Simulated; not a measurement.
A set of 12 reactions (ligand exchange), with CCSD(T)/CBS values in kJ/mol:

| reaction | ΔE |
| --- | --- |
| `N[SiH](F)[Si](N)(O)O` + NH₃ → `N[Si](N)(O)O` + `N[SiH2]F` | -88.1 |
| `C=C=C[O][InH][CH3]` + `CCO` → `CC[O][InH][CH3]` + `C=C=CO` | 25.3 |
| `NC#C[O][GeH3]` + `N=C=O` → `O=C=[N][GeH3]` + `NC#CO` | -10.0 |
| `BC(F)CCl` + `C=N` → `BN=C` + `FCCCl` | -127.3 |
| `CB(N)S` + H₂S → `CB(S)S` + NH₃ | 32.6 |
| `O[SiH](O)Br` + `O[SiH2]S` → `O[SiH2]S[SiH](O)O` + HBr | 29.1 |
| `O[Si@@H](Cl)N[Si@@H](O)Cl` + `[NH2][GeH2][OH]` → `[OH][GeH2][NH][SiH](O)Cl` + `N[SiH](O)Cl` | -18.5 |
| `F/C=C(\[SiH3])S` + `[NH2][SbH][OH]` → `[OH][SbH][NH][SiH3]` + `F/C=C\S` | -67.4 |
| `C[CH]([AlH2])[SiH2]F` + `N[SiH2][GeH3]` → `[AlH2][NH][SiH2][GeH3]` + `CC[SiH2]F` | -93.2 |
| `OC1(F)NB1[SiH3]` + `COB(N)O` → `COB(N)O[SiH3]` + `OC1(F)BN1` | -89.3 |
| `FBB[SiH3]` + `O[SiH3]` → `[SiH3]BO[SiH3]` + `BF` | -148.8 |
| `C#[C][Al]([F])[Cl]` + `C[SeH]` → `C[Se][Al]([F])[Cl]` + `C#C` | -55.8 |

Calculated with an electronic-structure code (gas phase, PBE0-D4/def2-TZVP geometries, no zero-point term in ΔE). CCSD(T)/CBS adds triple-zeta CCSD(T) − MP2 to the extrapolated MP2 energy (def2 sets, frozen cores). This one scheme is used for every species. Double bonds are as drawn, so ΔE can hold a change between cis and trans. Functionals use def2-TZVPP. B3LYP here is the variant with VWN-RPA as its local correlation; programs differ in this. def2 core potentials past Kr. For Br, Ge, In, Sb, Se outer-core shells are correlated without core-valence functions, which leaves a few kJ/mol of doubt a bond. Scalar relativity is left out up to krypton. Each species was taken in one conformer, which may not be the lowest. Close contacts that the SMILES don't draw, and that count in the energies: F···Al 2.07 Å in `C[CH]([AlH2])[SiH2]F`.

(1) Give the mean, mean absolute and largest difference (level minus CCSD(T)/CBS, kJ/mol) for: PBE-D4, r2SCAN-D4, PBE0-D4, ωB97X-V, ωB97M-V, B3LYP, HF/def2-TZVPP, MP2/def2-TZVPP, CCSD(T)/def2-TZVPP, HF/def2-QZVPP, MP2/def2-QZVPP, SCS-MP2/def2-QZVPP, MP2/CBS(def2), CCSD/CBS(def2). (An estimate is asked.)

The largest T1 diagnostic in the set is 0.018, for `N=C=O` (customary mark 0.02).

CCSD(T)/CBS is a level of theory with its own doubt, and the functionals carry their triple-zeta basis error, so these figures describe this set and don't rank the functionals.

Results:

(1) Computed: 
```csv
level,mean,mean absolute,largest
PBE-D4,4.0,10.0,26.0
r2SCAN-D4,1.2,4.4,-14.4
PBE0-D4,2.5,6.0,14.5
ωB97X-V,1.4,2.3,-4.9
ωB97M-V,0.3,2.4,5.8
B3LYP,-0.5,5.6,-16.2
HF/def2-TZVPP,-4.2,13.7,-25.4
MP2/def2-TZVPP,-2.2,3.0,-8.0
CCSD(T)/def2-TZVPP,-0.1,1.8,5.8
HF/def2-QZVPP,-4.5,14.2,-26.6
MP2/def2-QZVPP,-2.2,2.9,-7.0
SCS-MP2/def2-QZVPP,-2.1,3.6,-9.2
MP2/CBS(def2),-2.0,2.9,-6.3
CCSD/CBS(def2),-0.4,2.5,-4.3
```

Wall times of runs on species here (2 to 14 atoms): PBE-D4/def2-TZVPP single point (47 runs), 0.2 to 6 s each on 2 to 4 threads, plus one NVIDIA H100 GPU for 7 of the runs; wB97X-V/def2-TZVPP single point (47 runs), 0.45 to 20 s each on 2 to 4 threads, plus one NVIDIA H100 GPU for 7 of the runs; MP2/def2-QZVPP single point (36 runs), 3.5 to 36 s each on 2 to 4 threads, plus one NVIDIA H100 GPU for 7 of the runs; PBE0-D4/def2-TZVP vibrational analysis (37 runs), 2.1 s to 3.6 min each on 2 to 4 threads, plus one NVIDIA H100 GPU for 3 of the runs. They ran on various AMD EPYC, Arm Neoverse and Intel Xeon processors (where recorded). Some hosts and some GPUs were shared with other jobs. The program was a development build.
